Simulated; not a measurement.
Reaction: H3GeO2 (SMILES [O][GeH2][OH], doublet) → H3GeO2 (SMILES [OH][GeH][OH], doublet)
Each species at its own B3LYP-D3(BJ)/def2-TZVP minimum, one conformer.

Wanted: isomerisation energy (electronic), in kcal/mol. Open shells are spin-unrestricted; no spin-orbit coupling. Cores are frozen in correlated methods (noble-gas shells, and filled d and f shells in the p block). No relativity. CBS(X,Y): correlation extrapolated as X^-3, Hartree-Fock from the larger set. A bracket is a step between two methods taken in the basis named. Double hybrids freeze cores in their MP2 part.

CCSD(T)/CBS(cc-pVTZ,cc-pVQZ) + [CCSDT(Q) - CCSD(T)]/cc-pVDZ gives -35.3 kcal/mol.

### Question
How far off this value is PBE/def2-TZVPD, in which direction, and how far these levels: r2SCAN/def2-TZVPD, PBE0/def2-TZVPD, B2PLYP/def2-TZVPD, CCSD(T)/CBS(cc-pVTZ,cc-pVQZ)?

### Answer
PBE gives -37.4 kcal/mol, 2.1 kcal/mol below it. Differences of the others: r2SCAN/def2-TZVPD 1.5; PBE0/def2-TZVPD 1.3; B2PLYP/def2-TZVPD 0.4; CCSD(T)/CBS(cc-pVTZ,cc-pVQZ) 0.1 kcal/mol.
